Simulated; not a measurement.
Born–Oppenheimer molecular dynamics of BH6O2P (10 atoms, charge 0, multiplicity 1). It starts at the highest image of a converged band. Of that band: Neighbouring images differ by up to 2.0 eV, so the band resolves the path poorly. A vibrational analysis at the climbing image gives one clearly imaginary mode, 1534i cm⁻¹: a first-order saddle point.

These are results of an electronic-structure code, RKS PBE0/def2-SVP, not measurements.

| Property | Result |
| --- | --- |
| ensemble | NVE (velocity Verlet) |
| time step | 0.5 fs |
| steps asked | 200 |
| starting velocities drawn for | 300 K |
| seed | 4214 |

Frames 5 fs apart, positions in Å, forces in eV/Å.

Velocities at 20.0 fs (Å/ps):

```
B -10.78 13.17 -1.62
H -2.68 16.98 4.47
O 1.59 -3.42 -1.15
O 0.93 -2.72 6.60
H 39.91 -100.79 -62.71
P 0.45 -0.06 2.08
H 6.66 2.97 -2.87
H 34.78 7.61 -8.74
H -31.23 17.87 -66.51
H 14.29 13.31 3.16
```

```xyz
10
Properties=species:S:1:pos:R:3:forces:R:3 time_fs=20.0 energy_less_start_eV=-1.146 T=1407
B 0.211 0.542 0.303 0.66 1.39 0.25
H -0.844 0.793 -0.135 -1.92 0.06 -1.00
O 1.262 1.232 -0.319 0.65 -0.12 0.58
O 0.128 0.609 1.699 -0.17 -1.15 -0.46
H -0.926 -0.999 -1.857 0.57 0.16 1.35
P -0.306 -1.260 -0.527 -0.47 -1.14 -1.79
H 1.527 0.986 -1.203 -0.21 -0.02 -0.10
H 0.682 1.334 1.926 0.98 0.82 0.69
H 0.178 -2.568 -1.005 -0.29 0.25 0.69
H -1.480 -1.574 0.219 0.22 -0.24 -0.22
10
Properties=species:S:1:pos:R:3:forces:R:3 time_fs=25.0 energy_less_start_eV=-0.472 T=757
B 0.162 0.624 0.298 -0.88 1.48 -0.02
H -1.015 0.874 -0.196 0.83 -0.30 0.36
O 1.274 1.214 -0.320 0.10 0.01 0.89
O 0.141 0.599 1.728 0.96 0.80 -1.57
H -0.700 -1.399 -1.969 -0.69 1.93 1.18
P -0.305 -1.265 -0.526 0.43 -1.38 -2.64
H 1.524 0.999 -1.217 -0.37 -0.03 -0.07
H 0.823 1.283 1.913 -0.40 -0.85 0.33
H 0.030 -2.501 -1.198 0.73 -1.13 1.72
H -1.441 -1.556 0.220 -0.70 -0.52 -0.18
10
Properties=species:S:1:pos:R:3:forces:R:3 time_fs=30.0 energy_less_start_eV=-1.107 T=1370
B 0.101 0.736 0.296 0.43 0.51 1.07
H -1.066 0.902 -0.209 0.94 0.02 0.45
O 1.288 1.196 -0.309 -0.56 0.01 0.53
O 0.161 0.597 1.733 0.48 1.13 -1.97
H -0.627 -1.393 -1.862 -1.29 1.28 -1.53
P -0.300 -1.282 -0.544 0.23 -2.53 0.80
H 1.435 1.009 -1.240 -0.36 0.16 0.15
H 0.966 1.101 1.994 -0.67 -0.78 -0.14
H 0.026 -2.648 -1.003 0.46 0.06 1.36
H -1.517 -1.639 0.158 0.32 0.15 -0.71
10
Properties=species:S:1:pos:R:3:forces:R:3 time_fs=35.0 energy_less_start_eV=-1.572 T=1819
B 0.057 0.859 0.319 3.90 -0.65 2.35
H -0.985 0.944 -0.156 -1.60 0.57 -0.62
O 1.293 1.178 -0.289 -1.13 0.19 0.13
O 0.183 0.605 1.710 -1.72 0.63 -1.52
H -0.799 -1.100 -1.952 0.51 -0.63 1.04
P -0.295 -1.317 -0.560 -0.25 -2.10 -0.80
H 1.270 1.054 -1.243 0.00 0.28 0.04
H 1.035 0.824 2.063 0.80 0.07 -0.06
H 0.124 -2.778 -0.524 -0.28 1.37 -0.64
H -1.557 -1.700 -0.041 -0.22 0.28 0.08
10
Properties=species:S:1:pos:R:3:forces:R:3 time_fs=40.0 energy_less_start_eV=-0.930 T=1201
B 0.079 0.970 0.383 -0.02 -0.68 -1.06
H -1.099 1.102 -0.166 1.52 0.31 0.85
O 1.282 1.164 -0.269 -0.57 0.64 -0.81
O 0.191 0.627 1.670 0.94 -0.01 2.58
H -0.882 -0.936 -1.893 1.16 -1.64 0.20
P -0.292 -1.367 -0.579 -1.48 1.15 0.44
H 1.104 1.165 -1.220 0.36 0.25 0.17
H 1.116 0.493 2.054 -1.94 0.46 -1.31
H 0.178 -2.655 -0.173 0.02 -0.66 -1.59
H -1.631 -1.696 -0.231 0.01 0.18 0.54
10
Properties=species:S:1:pos:R:3:forces:R:3 time_fs=45.0 energy_less_start_eV=-1.218 T=1479
B 0.109 1.067 0.429 -0.03 -0.17 -1.31
H -0.959 1.342 -0.027 -0.40 0.48 -0.12
O 1.264 1.159 -0.260 0.60 0.81 -1.25
O 0.197 0.650 1.660 -2.05 0.21 2.76
H -0.725 -1.124 -1.844 0.31 -0.96 -2.44
P -0.299 -1.411 -0.594 -1.16 1.09 2.90
H 1.016 1.335 -1.173 0.49 0.13 -0.11
H 1.007 0.240 1.861 1.76 -0.60 0.42
H 0.229 -2.649 -0.175 -0.10 -0.88 -1.29
H -1.695 -1.654 -0.301 0.58 -0.11 0.44
10
Properties=species:S:1:pos:R:3:forces:R:3 time_fs=50.0 energy_less_start_eV=-1.827 T=2066
B 0.138 1.159 0.451 -1.04 0.68 0.56
H -0.885 1.704 0.103 -0.08 0.04 -0.11
O 1.254 1.166 -0.270 1.08 0.57 -1.57
O 0.194 0.666 1.692 1.32 -1.98 0.90
H -0.458 -1.552 -2.142 0.02 0.06 2.06
P -0.314 -1.447 -0.594 0.92 -0.87 -2.26
H 1.042 1.532 -1.137 0.42 -0.07 0.03
H 0.971 0.021 1.678 -1.35 1.42 0.44
H 0.240 -2.812 -0.465 -0.77 0.73 -0.02
H -1.663 -1.643 -0.274 -0.52 -0.58 -0.03
10
Properties=species:S:1:pos:R:3:forces:R:3 time_fs=55.0 energy_less_start_eV=-1.349 T=1604
B 0.149 1.267 0.484 -0.74 1.40 1.17
H -0.846 2.061 0.197 1.25 -1.19 0.35
O 1.257 1.181 -0.301 -0.22 0.38 -0.33
O 0.197 0.664 1.738 -0.82 0.67 -1.67
H -0.203 -1.958 -2.088 -1.04 1.53 1.19
P -0.324 -1.488 -0.607 0.58 -1.51 -2.04
H 1.163 1.718 -1.098 0.08 -0.19 0.12
H 0.815 -0.046 1.587 0.73 -0.57 0.49
H 0.100 -2.857 -0.758 -0.04 -0.22 1.39
H -1.702 -1.752 -0.258 0.23 -0.30 -0.67
10
Properties=species:S:1:pos:R:3:forces:R:3 time_fs=60.0 energy_less_start_eV=-1.129 T=1394
B 0.154 1.395 0.542 3.98 -2.33 1.24
H -0.604 2.221 0.353 -1.54 1.27 -0.17
O 1.258 1.202 -0.337 -1.61 0.34 1.18
O 0.193 0.666 1.760 -0.50 0.74 -2.38
H -0.164 -2.060 -1.850 -0.59 0.42 -3.43
P -0.330 -1.540 -0.633 -0.26 -0.60 2.31
H 1.303 1.862 -1.037 -0.19 -0.12 0.06
H 0.744 -0.125 1.622 0.00 0.44 0.15
H -0.056 -2.950 -0.739 0.44 -0.44 1.68
H -1.708 -1.927 -0.389 0.26 0.27 -0.64
10
Properties=species:S:1:pos:R:3:forces:R:3 time_fs=65.0 energy_less_start_eV=-1.833 T=2072
B 0.226 1.490 0.622 1.40 -0.14 -0.42
H -0.552 2.506 0.506 0.86 -1.29 0.31
O 1.236 1.229 -0.357 -1.44 0.56 1.53
O 0.181 0.681 1.749 -0.01 0.12 -1.26
H -0.275 -1.986 -2.123 0.10 0.68 1.42
P -0.336 -1.601 -0.649 0.12 -2.94 -1.51
H 1.401 1.971 -0.953 -0.32 -0.18 0.13
H 0.703 -0.156 1.694 -0.41 1.19 -0.21
H -0.117 -3.090 -0.367 0.29 1.56 -0.05
H -1.679 -2.050 -0.657 -0.60 0.44 0.07
10
Properties=species:S:1:pos:R:3:forces:R:3 time_fs=70.0 energy_less_start_eV=-1.750 T=1992
B 0.335 1.575 0.697 0.09 -0.42 -0.76
H -0.373 2.582 0.711 0.47 -0.23 0.00
O 1.193 1.263 -0.354 -0.34 0.48 1.14
O 0.162 0.707 1.719 -1.15 1.98 0.18
H -0.358 -1.797 -2.193 0.98 -0.73 1.54
P -0.344 -1.680 -0.673 -1.79 0.23 -1.21
H 1.429 2.049 -0.854 -0.16 0.00 -0.18
H 0.668 -0.072 1.706 1.15 -1.60 -0.34
H -0.106 -2.938 0.008 0.31 -0.18 -1.14
H -1.742 -2.064 -0.908 0.43 0.46 0.76
10
Properties=species:S:1:pos:R:3:forces:R:3 time_fs=75.0 energy_less_start_eV=-1.362 T=1620
B 0.448 1.646 0.756 -1.02 -0.72 0.20
H -0.110 2.660 0.928 -0.14 1.30 -0.11
O 1.146 1.306 -0.336 1.09 0.44 -0.51
O 0.138 0.744 1.692 1.51 -2.11 0.94
H -0.210 -1.764 -2.019 1.50 -1.34 -2.58
P -0.364 -1.758 -0.704 -1.67 2.72 2.77
H 1.416 2.112 -0.788 -0.04 -0.17 -0.29
H 0.717 -0.079 1.641 -1.36 1.47 -0.22
H -0.020 -2.819 0.144 0.22 -1.30 -0.94
H -1.742 -1.986 -0.990 -0.08 -0.29 0.74
```

Of the whole run (100 fs, mean temperature of the second half 1862 K): The conserved energy stayed within 0.27 meV per atom of its start (net change -0.019 meV per atom), so the integration is sound. The system heated up, since it started high on the potential surface and ran downhill. A run of 0.1 ps of so small a system gives no equilibrium averages. The orbitals stay closed-shell, which can raise the energy where a bond breaks towards radicals; this wasn't checked here.

Run time: 9.8 min on 2 threads of Arm Neoverse N1 (shared host), peak memory 0.17 GiB.
